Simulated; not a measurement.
A made-up structure of C2H5BO, singlet:

```csv
atom,x (Å),y (Å),z (Å)
B1,-0.0030,-0.5066,0.2852
O2,0.0927,0.5304,-0.5982
C3,-0.2207,1.7976,-0.2542
C4,0.3080,-1.7418,-0.0636
H5,-0.1142,2.5354,-1.0078
H6,-0.5537,2.0089,0.7298
H7,-0.3702,-0.2136,1.3349
H8,0.2216,-2.5406,0.6594
H9,0.6501,-1.9745,-1.0640
```

It is relaxed with PBE-D4/def2-SVP and then PBE0-D4/def2-TZVP. Atoms count as bonded within 1.22 times the sum of their covalent radii (H–H: 0.88 Å). The end point is not checked to be a true minimum.

(1) Does its bonding change? (A judgement: the text doesn't fix the answer.)

## Answers

(1) By the calculation: No: no bond forms or breaks.

Where it ends: The first stage lowers the energy by 1.00 eV in 8 steps. It ends as C₂H₅BO ([CH2][BH][O][CH2]):
```
9
angstrom
B -0.0515 -0.5082 0.4470
O 0.0593 0.5888 -0.5184
C -0.2045 1.7860 -0.3017
C 0.3220 -1.7895 -0.0837
H -0.0727 2.4905 -1.1185
H -0.5557 2.1042 0.6805
H -0.4374 -0.1552 1.5271
H 0.2971 -2.7039 0.4995
H 0.6541 -1.9177 -1.1103
```

Labels in which every atom is bracketed show which atoms are joined, not bond orders.

For scale, one of the runs: PBE0-D4/def2-TZVP relaxation, 154 basis functions, launched by `dft run in.yaml --threads 2 --pin off --events-out ev --progress --plain --max-ram 4352MiB`. The run took about 22 s on 2 CPU threads of an Arm Neoverse V2 (shared host).
